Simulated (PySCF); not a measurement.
These 3 structures share the formula C2H9GeN. Method used: PBE0-D3(BJ)/def2-SVP geometry optimisation, gas phase in PySCF. Energies are electronic, without zero-point or thermal terms, for one conformer each. No frequencies were run at this level. Point groups hold within 0.08 Å.

Problem. Rank from lowest to highest electronic energy at this level (kcal/mol).
A. `C[NH][GeH2][CH3]` (GeH2Me(NHMe))
B. `C[N](C)[GeH3]`
C. GeH3(NHEt) (`[H][Ge]([H])([H])[NH]CC`)

Solution. A (0.0), C (5.1), B (11.2).

| SMILES | E (Eh) | E rel (kcal/mol) | dipole (D) | point group | A, B, C (MHz) |
| --- | --- | --- | --- | --- | --- |
| [H][Ge]([H])([CH3])[NH]C | -2212.60115 | 0.0 | 0.90 | – | 11936, 2627, 2286 |
| [H][Ge]([H])([H])[NH]CC | -2212.59311 | 5.1 | 0.75 | C1 | 15996, 1788, 1762 |
| C[N](C)[GeH3] | -2212.58323 | 11.2 | 0.46 | – | 8316, 2910, 2296 |

Run times: 3 timed runs behind this (PBE0-D3(BJ)/def2-SVP geometry optimisation; inputs of 13 atoms) took 24 s to 1.8 min of wall time each, on one thread of various AMD EPYC and Arm Neoverse processors. The hosts were shared with other jobs, which can slow a run.
